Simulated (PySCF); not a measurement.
Run record: geometry optimisation, Mo(CO)6 (`[O+]#[C-]->[Mo](<-[C-]#[O+])(<-[C-]#[O+])(<-[C-]#[O+])(<-[C-]#[O+])<-[C-]#[O+]`).

Method: PBE0-D3(BJ)/def2-SVP geometry optimisation, gas phase, def2 core potentials past Kr (PySCF 2.14.0). Start geometry: GFN2-xTB. A driver script takes a list of jobs; this job's settings line and coordinates (Å) are shown.

Input:
```
{"job": {"xc": "PBE0", "basis": "def2-SVP", "d3": "d3bj", "grid": 1, "maxiter": 30, "kind": "geom"}, "charge": 0, "multiplicity": 1}
Mo     0.002050     0.000580     0.001690
C     -0.014440     0.001170     1.981540
O     -0.032960     0.005610     3.115970
C      0.007730     0.010200    -1.977840
O      0.006910     0.022800    -3.112380
C      1.982020     0.002600     0.002770
O      3.116550    -0.003120    -0.007040
C     -1.977400    -0.013850    -0.011630
O     -3.111830    -0.027860    -0.024410
C     -0.006000     1.980270     0.007500
O     -0.011500     3.114850     0.013290
C      0.014290    -1.979360     0.002690
O      0.024590    -3.113880     0.007830
```

Output:
```
step   0  E = -747.06599685  max force = 0.019306
step   1  E = -747.07843671  max force = 0.008440
step   2  E = -747.07996123  max force = 0.002116
step   3  E = -747.07999908  max force = 0.000630
step   4  E = -747.07999941  max force = 0.000451
step   5  E = -747.08001017  max force = 0.000059
optimisation converged
```

Energies in Eh; «max force» is the largest Cartesian gradient component in Eh/bohr.

**Question.** How much energy does the optimisation release, in eV?

**Answer.** E(step 0) − E(last step) = 0.014013 Eh, which is 0.381 eV.

**Question.** Give the first gradient maximum in eV/Å.

**Answer.** With 1 Eh/bohr = 51.422 eV/Å, 0.993 eV/Å.

In short: final energy -747.08001 Eh after 5 steps; dipole 0.00 D.

**Question.** Where do the atoms end?

**Answer.** 0.074 Å rms from the input after alignment:
```
atom  x, y, z in Å
Mo1    0.0008    0.0000    0.0005
C2    -0.0108   -0.0014    2.0533
O3    -0.0195   -0.0005    3.1946
C4     0.0076    0.0066   -2.0522
O5     0.0095    0.0125   -3.1935
C6     2.0537    0.0070    0.0067
O7     3.1950    0.0087    0.0075
C8    -2.0518   -0.0121   -0.0117
O9    -3.1930   -0.0207   -0.0204
C10   -0.0078    2.0528    0.0057
O11   -0.0124    3.1940    0.0096
C12    0.0112   -2.0528   -0.0005
O13    0.0176   -3.1940    0.0005
```

Time: 3.0 min wall; peak memory 0.96 GiB. Hardware: one thread of an Arm Neoverse V1, no GPU, shared host.
Labels such as C1 count atoms from 1, the log's own numbers from 0.
